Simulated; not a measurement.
Results of a calculation; reference values are marked as such.
Question: These are the eigenvalues of the occupied orbitals of an atom or ion with whole-number occupations (eV). Code: a radial shooting solver on a logarithmic mesh with Libxc functionals. Model: non-relativistic Kohn-Sham, LDA (Slater exchange, Perdew-Wang correlation), spin-unpolarised, spherical densities, point nucleus.

1s: -124618.7
2s: -22254.93
2p: -21618.01
3s: -5964.259
3p: -5644.676
3d: -5045.539
4s: -1743.560
4p: -1590.456
4d: -1303.036
4f: -900.7443
5s: -545.9850
5p: -481.5435
5d: -365.4883
5f: -220.4580
6s: -211.1675
6p: -187.3354

Which element is it, and in what charge state? The configuration may be excited.

Answer: Z = 102, nobelium, charge +11: No11+ in [Rn] 5f5. The list shows which subshells hold electrons but not how many an open one holds; the 1s level, -4579.7 hartree, gives Z - s = 95.7 by -(Z - s)^2/2, which with screening narrows Z to a few neighbours, and the depths of the outer levels then fix element, charge and occupations together.

Run time: the calculation behind this took 0.13 s (wall time) on one thread (processor not recorded).
